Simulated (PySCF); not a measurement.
Ligands exchanged one at a time, In Br-C2H5. Isolated molecules, 0 K electronic values unless said otherwise. One relaxed conformer stands for each flexible species; it need not be the lowest. Strings in code marks are SMILES.

Method: r2SCAN-D4/def2-TZVP // r2SCAN-D4/def2-SVP in PySCF. Excitations are Tamm–Dancoff values on a coarser integration grid. The basis has no diffuse functions, so Rydberg states are missing or too high.

```json
[
 {"species": "0 of 3 Br replaced by C2H5", "HOMO–LUMO gap (eV)": "3.96", "S1 oscillator strength": "0.000", "T1 excitation (TDA) (eV)": "3.75", "HOMO (eV)": "-7.79"},
 {"species": "1 of 3 Br replaced by C2H5", "HOMO–LUMO gap (eV)": "4.49", "S1 oscillator strength": "0.020", "T1 excitation (TDA) (eV)": "4.02", "HOMO (eV)": "-7.03"},
 {"species": "2 of 3 Br replaced by C2H5 (`[CH2]([In]([CH2]C)[Br])C` (C–C–In–Br torsion 180°, Br–In–C–C torsion -4°))", "HOMO–LUMO gap (eV)": "4.37", "S1 oscillator strength": "0.000", "T1 excitation (TDA) (eV)": "4.17", "HOMO (eV)": "-6.13"}
]
```
